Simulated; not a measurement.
H5Si2, charge +1, singlet, geometry from GFN2-xTB (a state made from the parent by changing its charge); BCCD/def2-SV(P) run with an electronic-structure code.

Here is a job for the program.
Input:
```yaml
crystal:
  periodic: [false, false, false]
  atoms:
    - {symbol: Si, position_ang: [1.20131060, -0.11544258, 0.00821553]}
    - {symbol: Si, position_ang: [-1.17143980, 0.11139830, -0.00823575]}
    - {symbol: H, position_ang: [2.21447834, 0.94473176, -0.05517017]}
    - {symbol: H, position_ang: [2.01320866, -1.33658143, 0.08765646]}
    - {symbol: H, position_ang: [-1.60817165, -0.39057176, 1.29783163]}
    - {symbol: H, position_ang: [-1.41311484, 1.54689571, -0.19378353]}
    - {symbol: H, position_ang: [-1.62459183, -0.70785428, -1.13625118]}
basis:
  gaussian:
    orbitals: def2-SV_P_.json
total_charge: 1
magnetization: {spin_polarized: false}
correlation: {method: bccd}
```
The basis file holds def2-SV(P) in the JSON format of the Basis Set Exchange.

What the program printed (banner, timings and long lists left out):

```
Functional definition: HF
492 factors; integrals over basis functions are off by at most 1.1e-3 eV
mean field evaluation 1: about -15788.8510 eV, gradient 1.3e1 eV
mean field evaluation 2: about -15788.8507 eV, gradient 1.3e1 eV
mean field evaluation 4: about -15789.7941 eV, gradient 8.4e-1 eV
mean field evaluation 8: about -15789.7996 eV, gradient 1.9e-6 eV
mean field evaluation 16: about -15789.7996 eV, gradient 7.2e-3 eV
mean field -15789.79960042 eV, -580.2644326048 hartree, gradient 2.0e-6 eV, S^2 0.000000; 1 other end points of the search recorded, 0 dependent functions left out
10 core orbitals not correlated
reference -15789.79960042 eV, -580.2644326048 hartree; 6, 6 occupied and 30, 30 virtual orbitals, 492 factors
second order -3.89399509 eV of doubles, -0.00000000 eV of singles
cycle   1  -4.69710174 eV  change   -8.0e-1 eV  update   7.6e-2
cycle   2  -5.01969015 eV  change   -3.2e-1 eV  update   2.9e-2
cycle   3  -5.03379707 eV  change   -1.4e-2 eV  update   8.4e-3
cycle   4  -5.02879472 eV  change    5.0e-3 eV  update   3.1e-3
cycle   5  -5.02789232 eV  change    9.0e-4 eV  update   1.4e-3
cycle   6  -5.02768088 eV  change    2.1e-4 eV  update   5.3e-4
cycle   7  -5.02758966 eV  change    9.1e-5 eV  update   1.6e-4
cycle   8  -5.02766243 eV  change   -7.3e-5 eV  update   5.2e-5
cycle   9  -5.02767516 eV  change   -1.3e-5 eV  update   1.3e-5
Total energy: -15794.82727558 eV, -580.4491962592 hartree
```
